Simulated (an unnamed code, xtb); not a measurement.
**Two structures of CH4AlClGa**

We compare X, a doublet given by its coordinates, with Y, `[CH3][Ga][AlH][Cl]`, a doublet. Both are isolated molecules in the gas phase, relaxed with r2SCAN-D4/def2-SVP; the shapes shown needn't be the lowest conformers.

X (Å):

```yaml
atoms:
  - { symbol: C, position_ang: [0.2528, 1.3351, -2.3408] }
  - { symbol: Al, position_ang: [0.5655, 0.2755, -0.7403] }
  - { symbol: Cl, position_ang: [0.4485, 1.1303, 1.2584] }
  - { symbol: Ga, position_ang: [0.5811, -1.8668, 0.7353] }
  - { symbol: H, position_ang: [1.0082, 2.1362, -2.4196] }
  - { symbol: H, position_ang: [-0.7374, 1.8184, -2.3134] }
  - { symbol: H, position_ang: [0.3092, 0.7304, -3.2602] }
  - { symbol: H, position_ang: [1.8304, -0.8005, -0.5483] }
```

Close contacts (Å): C1–Al2 1.94, Al2–Cl3 2.18, Al2–Ga4 2.60, C1–H5 1.10, C1–H6 1.10, C1–H7 1.10, Al2–H8 1.67, Ga4–H8 2.08.

Y (Å):

```yaml
atoms:
  - { symbol: C, position_ang: [-1.5143, 2.6687, 0.9646] }
  - { symbol: Al, position_ang: [-1.5656, 0.2831, -2.5480] }
  - { symbol: Cl, position_ang: [-3.4058, -0.7050, -2.9741] }
  - { symbol: Ga, position_ang: [-1.3452, 1.1394, -0.2633] }
  - { symbol: H, position_ang: [-0.8386, 3.4776, 0.6391] }
  - { symbol: H, position_ang: [-1.2769, 2.4055, 2.0057] }
  - { symbol: H, position_ang: [-2.5450, 3.0594, 0.9218] }
  - { symbol: H, position_ang: [-0.3178, -0.0408, -3.4753] }
```

Question: Estimate which is lower in electronic energy at CCSD(T)/def2-SVP + ΔMP2/def2-TZVPP, and by roughly how much.

Answer: The CCSD(T)/def2-SVP + ΔMP2/def2-TZVPP calculation puts structure X lower, by 28.8 kJ/mol.

The same difference at several levels:

```tsv
level	geometry	E(Y) − E(X) (kJ/mol)	departure from the last row (kJ/mol)	job, with rough time for the two
r2SCAN-D4/def2-SVP	r2SCAN-D4/def2-SVP	+36.1	+7.2	optimisation, 2.3 min
HF/def2-SVP	r2SCAN-D4/def2-SVP	+12.5	−16.3	part of the CCSD(T) run
MP2/def2-SVP	r2SCAN-D4/def2-SVP	+16.1	−12.8	part of the CCSD(T) run
CCSD(T)/def2-SVP	r2SCAN-D4/def2-SVP	+26.1	−2.7	single point
CCSD(T)/def2-SVP + ΔMP2/def2-TZVPP	r2SCAN-D4/def2-SVP	+28.8		single point, 26 s
```

The levels shown agree on the order. The largest departure from CCSD(T)/def2-SVP + ΔMP2/def2-TZVPP is that of HF/def2-SVP, 16.3 kJ/mol. Levels run at GFN2-xTB geometries aren't shown. The last row adds to CCSD(T) the change of the MP2 difference between the two basis sets, here +2.7 kJ/mol.

With harmonic frequencies from r2SCAN-D4/def2-SVP (ideal gas, rigid rotor, one conformer each, 298.15 K, 1 atm): on the last row, ΔE + ΔZPE = +28.0 kJ/mol. A mode under 50 cm⁻¹ makes harmonic enthalpies and free energies unreliable, so none is given.

Open shells are spin-unrestricted. The correlated steps freeze 20 core orbitals; the filled d shell of Ga is correlated, in a basis made for valence electrons. Run with the unnamed code; the last row on 2 threads of AMD EPYC 9R45 96-Core Processor (Zen 5) on a shared host.

Run times: 14 timed runs behind this (inputs of 8 atoms), on 2 threads of AMD EPYC 9R45 (Zen 5). The machines were shared, and the unnamed code was a development build.
